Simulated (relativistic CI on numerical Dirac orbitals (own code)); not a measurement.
These numbers are calculated, not measured: Dirac-Coulomb-Breit CI, orbitals from a KLI potential per configuration, model QED (radiative potential, 1s self-energy scaled to tabulated hydrogen-like ionisation energies), valence Slater integrals scaled by 0.85, P86 correlation estimate, and configurations built on the next ion tied to the tabulated ionisation energy (semi-empirical) (own radial code, finite nucleus).

CI space (outside the closed core [Rn]): 5f10.7s2, 5f9.7s2.6d, 5f10.7s.7p, 5f9.7s2.7p, 5f10.7s.7d, 5f10.7s.8s, 5f10.7s.8p, 5f10.7s.9s, 5f11.7s, 5f11.7g, 5f11.7p, 5f12, 5f10.8s2, 5f8.7s2.8s2. Levels of other configurations are missing.

Configurations that consist of the next ion and one excited electron were tied to the tabulated ionisation energy; Rydberg ones are usually within 1,000 to 3,000 cm⁻¹ and the lowest ones within about 6,000 (9,000 in d shells), while levels on excited terms of the next ion carry the error of that term, and the other configurations can be misplaced by 10,000 cm⁻¹ or more. Rates follow the energies as ν³ (E1, M1) or ν⁵ (E2), so rates, branching and lifetimes can be off by large factors. The fine structure of a lone outer electron comes out too small, for d and f at times inverted, and misplaced configurations move strength between like terms.

Outline of the computed level scheme of Cf I. Lowest level of each configuration: 5f10.7s2 5I_8 at 0.0000 eV; 5f9.7s2.6d 7H°_8 at 0.8631 eV; 5f9.7s2.7p 7G_7 at 1.7685 eV; 5f10.7s.7p 7H°_8 at 2.1641 eV.

Some strong electric-dipole decays among the lowest 45 levels: 5f10.7s.7p 7I°_9 → 5f10.7s2 5I_8 (4.0e+06 s⁻¹); 5f10.7s.7p 5H°_7 → 5f10.7s2 5I_8 (2.2e+06 s⁻¹); 5f10.7s.7p 7H°_8 → 5f10.7s2 5I_8 (1.0e+06 s⁻¹); 5f10.7s.7p 5H°_7 → 5f10.7s2 5I_7 (1.3e+04 s⁻¹).

Rates of lines that live on the mixing of spin multiplicities can be off by large factors.

LS names give the leading component of a level, which can be under half, so a name can repeat, a term be missing and a line seem to break the LS rules.

Run time: the calculation behind this took 34 s of wall time on one thread (processor not recorded).
